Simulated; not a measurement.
C2H6O3Si can be A, `O=C[SiH](O)CO`, or B, `O=CO[SiH2]CO`.

Gas-phase electronic energies from the program, PBE0-D4/def2-TZVP geometries. CCSD(T)/CBS is the MP2 limit (def2-TZVPP, def2-QZVPP) plus CCSD(T) − MP2 in def2-TZVPP, frozen cores. DFT in def2-TZVPP. B3LYP here is the variant with VWN-RPA as its local correlation; programs differ in this. Each species was taken in one conformer, which may not be the lowest.

A:

```xyz
12

O     0.159    2.159   -1.425
C    -0.574    1.210   -1.261
Si   -0.515    0.332    0.450
O     0.715    1.112    1.212
C    -0.032   -1.478    0.307
O     1.276   -1.599   -0.230
H    -1.244    0.894   -2.093
H    -1.829    0.499    1.132
H     1.015    1.885    0.718
H    -0.710   -2.003   -0.372
H    -0.122   -1.982    1.280
H     1.860   -1.029    0.281
```

B:

Z-matrix (Å, degrees):
```
Si
C 1 1.879
O 1 1.704 2 111.1
H 1 1.478 2 110.8 3 -113.5
H 1 1.480 2 112.1 3 121.8
O 2 1.421 1 105.7 3 162.7
H 2 1.096 1 109.2 3 -76.1
H 2 1.099 1 110.0 3 41.7
C 3 1.327 1 119.4 2 60.5
H 6 0.960 2 108.9 1 170.2
O 9 1.199 3 124.7 1 -3.2
H 9 1.100 3 111.3 1 177.0
```

(1) Which is lower in electronic energy at CCSD(T)/CBS, and by how much? (Best estimate.)

(2) Give E(B) − E(A) in kJ/mol with CCSD/def2-TZVPP, PBE-D4, B3LYP, r2SCAN-D4, CCSD(T)/def2-TZVPP, PBE0-D4, B2PLYP. (An estimate is asked.)

Largest T1 diagnostic: 0.014.

Answers

(1) Computed: B, by 35.6 kJ/mol.

(2) The program gave: CCSD/def2-TZVPP -40.1, PBE-D4 -38.3, B3LYP -42.2, r2SCAN-D4 -43.2, CCSD(T)/def2-TZVPP -39.6, PBE0-D4 -41.4, B2PLYP -42.5. None reverses the order clearly.

In def2-TZVPP, CCSD(T) changes the Hartree–Fock value by +16.8 kJ/mol (the triples alone add +0.5 kJ/mol) and MP2 changes it by +14.9 kJ/mol.

Wall times of runs on species here (12 atoms): PBE-D4/def2-TZVPP single point (2 runs), 2.8 to 7 s each; PBE0-D4/def2-TZVPP single point (2 runs), 3.2 to 9.5 s each; r2SCAN-D4/def2-TZVPP single point (2 runs), 5 to 11 s each; MP2/def2-QZVPP single point (2 runs), 27 to 72 s each; PBE0-D4/def2-TZVP relaxation (2 runs), 38 s to 3.4 min each; CCSD(T)/def2-TZVPP single point (2 runs), 5.6 to 6.7 min each. They ran on 4 threads of Arm Neoverse V2 or Intel Xeon at 2.5 GHz. The hosts were shared with other jobs. The program was a development build.
